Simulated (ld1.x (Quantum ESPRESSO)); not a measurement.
**An all-electron radial function and its pseudo partner (Np)**

Columns: radius, all-electron u(r) and pseudo u(r) of the 5f shell (level -10.54 eV) of neptunium in the configuration [Xe] 4f14 5d10 5f4 6s2 6p6 6d1 7s1 7p0; BP86, scalar-relativistic, PAW scheme, ld1.x (Quantum ESPRESSO) 7.5.

| r (bohr) | all-electron | pseudo |
| --- | --- | --- |
| 0.195 | 0.4246 | -0.0020 |
| 0.390 | 0.1214 | -0.0281 |
| 0.585 | -0.4617 | -0.1177 |
| 0.780 | -0.7960 | -0.2844 |
| 0.975 | -0.8993 | -0.4889 |
| 1.170 | -0.8767 | -0.6565 |
| 1.365 | -0.8001 | -0.7269 |
| 1.560 | -0.7061 | -0.6963 |
| 1.755 | -0.6119 | -0.6122 |
| 1.950 | -0.5252 | -0.5252 |
| 2.145 | -0.4485 | -0.4485 |
| 2.340 | -0.3821 | -0.3821 |
| 2.535 | -0.3254 | -0.3254 |
| 2.730 | -0.2772 | -0.2772 |
| 2.925 | -0.2364 | -0.2364 |
| 3.120 | -0.2018 | -0.2018 |
| 3.315 | -0.1725 | -0.1725 |
| 3.510 | -0.1476 | -0.1476 |
| 3.705 | -0.1265 | -0.1265 |
| 3.900 | -0.1084 | -0.1084 |
| 4.095 | -0.0930 | -0.0930 |
| 4.290 | -0.0798 | -0.0798 |
| 4.485 | -0.0684 | -0.0684 |
| 4.680 | -0.0587 | -0.0587 |
| 4.875 | -0.0504 | -0.0504 |
| 5.070 | -0.0432 | -0.0432 |

Task: How many radial nodes do the two functions have?

Result: The all-electron 5f function has n − l − 1 = 1; the pseudo-wave has 0, since the states of the same l below it are removed with the core.

Task: At about which radius was the pseudo-wave matched?

Result: 1.90 bohr, where the columns begin to agree (steps of 0.20 bohr).

Task: Is the pseudo-wave norm-conserving?

Result: No, it belongs to a PAW set: the norm inside the radius is not constrained, and the difference is carried by the augmentation charge.

Time and hardware: the run behind this took 3.4 s of wall time on one thread (processor not recorded).
